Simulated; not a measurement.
Values are calculated unless marked as measured or tabulated.
Species: Rg. Configuration: [Rn] 5f14 6d10 7s1 (a chosen configuration; the ground configuration is not known).

Level of theory: scalar-relativistic Kohn-Sham, revPBE, spin-polarised, spherical densities, finite nucleus; open shells are filled with parallel spins first (spin-orbit coupling, left out, can overturn this in heavy ions); Fermi nuclear charge, rms radius 6.05 fm (estimated from 0.836 A^(1/3) + 0.57 fm) (a radial shooting solver on a logarithmic mesh with Libxc functionals).

Energy parts (eV):
| part | energy |
|---|---|
| total | -1245793.47 |
| kinetic | 1635633.01 |
| electron-nucleus | -3308682.54 |
| Hartree | 445539.07 |
| exchange-correlation | -18283.01 |

Orbitals (lengths in bohr, moments of r in powers of bohr; <r^-3> diverges for s and p1/2):
orbital	occ.	eigenvalue (eV)	<r^-3>	<r^4>	<r^2>
1s up	1	-187483.7	-	6.595e-08	0.0001453
1s down	1	-187483.7	-	6.595e-08	0.0001453
2s up	1	-37988.26	-	8.078e-06	0.002114
2s down	1	-37988.26	-	8.078e-06	0.002114
2p up	3	-28731.72	111100	9.643e-06	0.002181
2p down	3	-28731.71	111100	9.643e-06	0.002181
3s up	1	-10148.14	-	0.0002873	0.01374
3s down	1	-10148.13	-	0.0002873	0.01374
3p up	3	-7675.167	29130	0.0004212	0.01639
3p down	3	-7675.160	29130	0.0004212	0.01639
3d up	5	-6143.004	2592	0.0003394	0.01399
3d down	5	-6142.998	2592	0.0003394	0.01399
4s up	1	-2876.186	-	0.005374	0.06143
4s down	1	-2876.177	-	0.005374	0.06143
4p up	3	-2075.716	8421	0.008654	0.07743
4p down	3	-2075.705	8421	0.008654	0.07743
4d up	5	-1492.552	705.6	0.01054	0.08355
4d down	5	-1492.540	705.6	0.01054	0.08355
4f up	7	-946.9480	165.5	0.009656	0.07576
4f down	7	-946.9368	165.5	0.009656	0.07576
5s up	1	-732.6570	-	0.07852	0.2381
5s down	1	-732.6447	-	0.07852	0.2381
5p up	3	-467.3722	2382	0.1429	0.3188
5p down	3	-467.3566	2382	0.1429	0.3188
5d up	5	-256.2906	175.5	0.2478	0.4112
5d down	5	-256.2666	175.5	0.2478	0.4112
6s up	1	-125.6990	-	1.428	1.008
6s down	1	-125.6795	-	1.427	1.007
5f up	7	-63.0387	29.27	0.6565	0.6213
5f down	7	-63.0113	29.27	0.6553	0.6210
6p up	3	-56.0306	455.5	3.834	1.615
6p down	3	-55.9713	456.8	3.795	1.609
7s up	1	-8.5388	-	91.05	7.505
7s down	0	-7.8691	-	95.54	7.622
6d up	5	-6.4683	16.54	33.31	4.135
6d down	5	-6.0729	16.96	32.62	4.070

The highest occupied level is 6d down at -6.073 eV. The configuration is held as typed, so some empty levels lie below it. The density falls to 0.001 e/bohr^3 at r = 4.35 bohr. Spin moment in Bohr magnetons: 1. Summed over all electrons, <r^2> = 78.18 bohr^2, which gives a Langevin (diamagnetic) susceptibility term of -61.9 x 10^-6 cm^3/mol. The spin density at the nucleus is 1439 e/bohr^3 (1s 4, 2s 2, 3s 0, 4s -0, 5s 1, 6s 3, 7s 1429).

Cost: the run behind this took 0.29 s on one thread (processor not recorded).
